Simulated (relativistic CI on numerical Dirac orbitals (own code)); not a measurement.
## Electric-dipole transitions in Fr18+

Calculated at this level of theory: Dirac-Coulomb-Breit CI, separate exchange-only KLI orbitals for each configuration, a model potential for QED, unscaled Slater integrals (own radial code, finite nucleus).

Configuration list (outside the closed core [Kr] 4d10): 4f14 5s2 5p6 5d, 4f14 5s2 5p6 5f, 4f14 5s2 5p5 5d2, 4f14 5s2 5p6 6s, 4f14 5s2 5p6 5g, 4f14 5s 5p6 5d2, 4f14 5s2 5p6 6p, 4f14 5s2 5p5 5d 5f, 4f14 5s2 5p6 6d, 4f14 5s2 5p5 5d 5g, 4f14 5s 5p6 5d 5f, 4f14 5s2 5p5 5d 6s, 4f14 5s2 5p6 7s, 4f14 5s2 5p6 6f, 4f14 5s2 5p6 7p, 4f14 5s 5p6 5d 5g, 4f14 5s2 5p5 5d 6p, 4f13 5s2 5p6 5d2, 4f14 5s2 5p6 7d, 4f14 5s2 5p6 8s, 4f14 5p6 5d3, 4f14 5p5 5d4, 4f14 5p6 5d 5f2, 4f14 5p6 5f3, 4f14 5p5 5d2 5f2, 4f14 5p6 5f2 6s, 4f14 5p6 5f2 5g, 4f14 5p6 5f2 6p. Double excitations out of closed p, d and f shells are left out; levels of such configurations are missing from the list, as are those of other unlisted configurations, and high levels can miss mixing partners. These lack a partner that the ground configuration has and come out too high: 4f14 5s2 5p5 5d 5f, 4f14 5s2 5p5 5d 5g, 4f14 5s2 5p5 5d 6s, 4f14 5s2 5p5 5d 6p, 4f13 5s2 5p6 5d2.

| λ vac (nm) | Lower | Upper | A (s⁻¹) | gf | Branching (%) |
| --- | --- | --- | --- | --- | --- |
| 5.1504 | 4f14 5s2 5p6 5d 2D_5/2 [2] | 4f13 5s2 5p6 5d2 2F°_7/2 [312] | 8.27e+11 | 2.63e+00 | 100.0 |
| 5.1727 | 4f14 5s2 5p6 5d 2D_3/2 [1] | 4f13 5s2 5p6 5d2 2F°_5/2 [258] | 7.29e+11 | 1.76e+00 | 100.0 |
| 7.0033 | 4f14 5s2 5p6 5d 2D_5/2 [2] | 4f14 5s2 5p5 5d 6s 2F°_7/2 [67] | 3.55e+11 | 2.09e+00 | 100.0 |
| 8.7861 | 4f14 5s2 5p6 5d 2D_3/2 [1] | 4f14 5s2 5p5 5d2 2D°_3/2 [47] | 6.22e+11 | 2.88e+00 | 99.9 |
| 8.8409 | 4f14 5s2 5p6 5d 2D_3/2 [1] | 4f14 5s2 5p5 5d2 2D°_3/2 [45] | 1.28e+12 | 5.99e+00 | 98.0 |
| 8.8560 | 4f14 5s2 5p6 6s 2S_1/2 [16] | 4f14 5s2 5p5 5d 6s 2P°_3/2 [219] | 1.28e+12 | 6.00e+00 | 96.0 |
| 8.9207 | 4f14 5s2 5p6 6p 2P°_3/2 [38] | 4f14 5s2 5p5 5d 6p 2D_5/2 [361] | 1.44e+12 | 1.03e+01 | 83.3 |
| 8.9594 | 4f14 5s2 5p6 5d 2D_5/2 [2] | 4f14 5s2 5p5 5d2 2P°_3/2 [51] | 1.23e+12 | 5.93e+00 | 99.7 |
| 8.9780 | 4f14 5s2 5p6 5d 2D_5/2 [2] | 4f14 5s2 5p5 5d2 2F°_7/2 [50] | 1.38e+12 | 1.33e+01 | 100.0 |
| 9.0244 | 4f14 5s2 5p6 5d 2D_5/2 [2] | 4f14 5s2 5p5 5d2 2D°_5/2 [49] | 1.55e+12 | 1.14e+01 | 100.0 |
| 9.0760 | 4f14 5s2 5p6 5d 2D_3/2 [1] | 4f14 5s2 5p5 5d2 2P°_1/2 [43] | 1.02e+12 | 2.53e+00 | 100.0 |
| 9.5692 | 4f14 5s2 5p6 5f 2F°_7/2 [33] | 4f14 5s2 5p5 5d 5f 2G_9/2 [277] | 5.63e+11 | 7.73e+00 | 75.6 |
| 9.6357 | 4f14 5s2 5p6 5d 2D_3/2 [1] | 4f14 5s2 5p5 5d2 2F°_5/2 [36] | 8.77e+11 | 7.32e+00 | 100.0 |
| 10.309 | 4f14 5s2 5p5 5d2 4D°_1/2 [3] | 4f14 5s2 5p5 5d 5f 4F_3/2 [126] | 5.65e+11 | 3.60e+00 | 42.1 |
| 10.321 | 4f14 5s2 5p5 5d2 4D°_3/2 [4] | 4f14 5s2 5p5 5d 5f 4F_3/2 [126] | 4.46e+11 | 2.85e+00 | 33.3 |
| 10.410 | 4f14 5s2 5p5 5d2 4D°_3/2 [4] | 4f14 5s 5p6 5d2 2F_5/2 [118] | 3.88e+11 | 3.78e+00 | 38.9 |
| 10.526 | 4f14 5s2 5p5 5d2 2F°_5/2 [36] | 4f14 5s2 5p5 5d 5f 2G_7/2 [302] | 6.65e+11 | 8.84e+00 | 35.8 |
| 10.530 | 4f14 5s2 5p5 5d2 4G°_11/2 [13] | 4f14 5s2 5p5 5d 5f 2I_13/2 [154] | 2.56e+11 | 5.95e+00 | 25.0 |
| 10.537 | 4f14 5s2 5p5 5d2 4P°_5/2 [12] | 4f14 5s2 5p5 5d 5f 2G_7/2 [153] | 2.84e+11 | 3.79e+00 | 26.6 |
| 10.565 | 4f14 5s2 5p5 5d2 4F°_5/2 [5] | 4f14 5s 5p6 5d2 2F_5/2 [118] | 3.41e+11 | 3.43e+00 | 34.2 |
| 10.608 | 4f14 5s2 5p5 5d2 2G°_9/2 [20] | 4f14 5s2 5p5 5d 5f 2H_11/2 [167] | 2.87e+11 | 5.81e+00 | 27.0 |
| 10.675 | 4f14 5s2 5p5 5d2 2F°_7/2 [17] | 4f14 5s2 5p5 5d 5f 2G_9/2 [160] | 3.10e+11 | 5.29e+00 | 37.0 |
| 10.876 | 4f14 5s2 5p6 5d 2D_3/2 [1] | 4f14 5s2 5p6 5f 2F°_5/2 [34] | 6.01e+11 | 6.39e+00 | 97.1 |
| 10.905 | 4f14 5s2 5p5 5d2 4G°_7/2 [6] | 4f14 5s2 5p5 5d 5f 4H_9/2 [110] | 5.58e+11 | 9.94e+00 | 80.5 |
| 10.933 | 4f14 5s2 5p5 5d2 4F°_5/2 [5] | 4f14 5s2 5p5 5d 5f 2G_7/2 [102] | 3.19e+11 | 4.58e+00 | 59.9 |
| 10.965 | 4f14 5s2 5p5 5d2 4G°_7/2 [37] | 4f14 5s2 5p5 5d 5f 4H_9/2 [288] | 6.22e+11 | 1.12e+01 | 83.0 |
| 10.989 | 4f14 5s2 5p5 5d2 2G°_9/2 [25] | 4f14 5s2 5p5 5d 5f 2H_11/2 [167] | 7.08e+11 | 1.54e+01 | 66.5 |
| 11.015 | 4f14 5s2 5p5 5d2 2H°_9/2 [42] | 4f14 5s2 5p5 5d 5f 2H_11/2 [304] | 6.07e+11 | 1.33e+01 | 76.6 |
| 11.019 | 4f14 5s2 5p5 5d2 4G°_9/2 [10] | 4f14 5s2 5p5 5d 5f 4H_11/2 [123] | 5.33e+11 | 1.16e+01 | 74.1 |
| 11.061 | 4f14 5s2 5p5 5d2 2H°_11/2 [21] | 4f14 5s2 5p5 5d 5f 2I_13/2 [154] | 7.67e+11 | 1.97e+01 | 75.0 |
| 11.117 | 4f14 5s2 5p5 5d2 4G°_11/2 [13] | 4f14 5s2 5p5 5d 5f 4H_13/2 [128] | 6.07e+11 | 1.57e+01 | 82.6 |
| 11.126 | 4f14 5s2 5p5 5d2 2G°_7/2 [14] | 4f14 5s2 5p5 5d 5f 2H_9/2 [132] | 4.25e+11 | 7.88e+00 | 68.7 |
| 11.132 | 4f14 5s2 5p5 5d2 2F°_7/2 [50] | 4f14 5s2 5p5 5d 5f 2G_9/2 [345] | 1.23e+12 | 2.28e+01 | 67.9 |
| 11.135 | 4f14 5s2 5p5 5d2 2G°_9/2 [46] | 4f14 5s2 5p5 5d 5f 2I_11/2 [335] | 6.96e+11 | 1.55e+01 | 68.1 |
| 11.211 | 4f14 5s2 5p5 5d2 2G°_9/2 [20] | 4f14 5s2 5p5 5d 5f 4G_11/2 [143] | 5.61e+11 | 1.27e+01 | 71.7 |
| 11.246 | 4f14 5s2 5p5 5d2 4P°_3/2 [8] | 4f14 5s2 5p5 5d 5f 4D_5/2 [109] | 2.57e+11 | 2.92e+00 | 75.4 |
| 11.279 | 4f14 5s2 5p5 5d2 4D°_7/2 [44] | 4f14 5s2 5p5 5d 5f 4F_9/2 [317] | 8.21e+11 | 1.57e+01 | 71.6 |
| 11.626 | 4f14 5s2 5p6 5d 2D_5/2 [2] | 4f14 5s2 5p6 5f 2F°_7/2 [33] | 4.19e+11 | 6.80e+00 | 100.0 |
| 11.742 | 4f14 5s2 5p5 5d2 2D°_5/2 [32] | 4f14 5s2 5p5 5d 5f 2F_7/2 [179] | 5.89e+11 | 9.73e+00 | 58.5 |
| 11.756 | 4f14 5s2 5p6 5d 2D_3/2 [1] | 4f14 5s2 5p5 5d2 2P°_1/2 [30] | 3.82e+11 | 1.58e+00 | 100.0 |
| 11.841 | 4f14 5s2 5p6 5f 2F°_5/2 [34] | 4f14 5s2 5p5 5d 5f 2G_7/2 [189] | 6.28e+11 | 1.06e+01 | 56.5 |
| 11.931 | 4f14 5s2 5p6 5f 2F°_7/2 [33] | 4f14 5s2 5p5 5d 5f 2H_9/2 [183] | 7.74e+11 | 1.65e+01 | 67.6 |
| 11.940 | 4f14 5s2 5p6 5d 2D_5/2 [2] | 4f14 5s2 5p5 5d2 2D°_5/2 [32] | 4.25e+11 | 5.45e+00 | 88.0 |
| 12.003 | 4f14 5s2 5p6 5d 2D_5/2 [2] | 4f14 5s2 5p5 5d2 2P°_3/2 [31] | 3.41e+11 | 2.94e+00 | 100.0 |
| 12.330 | 4f14 5s2 5p6 5d 2D_3/2 [1] | 4f14 5s2 5p5 5d2 2D°_3/2 [27] | 2.75e+11 | 2.51e+00 | 99.4 |

Terms are leading LS components. Brackets give the number of a level in order of energy, since labels repeat. The list gives strong lines, with weight on those to low levels, without lines whose two gauges differ by over a factor of 2.5, among the lowest 400 of 3777 levels, so that lines to higher ones, which can be the strongest, are missing. Levels whose partners in the same complex of configurations lie outside the list can be far off, and so can their lines. Rates are taken at the computed energies, electric ones in the length gauge.

At this charge energies of transitions that change n are usually good to better than 1 %, and those within a shell (Δn = 0) to a few per cent.

LS names give the leading component of a level, which can be under half, so a name can repeat, a term be missing and a line seem to break the LS rules.

The calculation behind this took 6.4 s of wall time on one thread of Intel Xeon 6975P-C (Granite Rapids). The host was shared, so the time is rough.
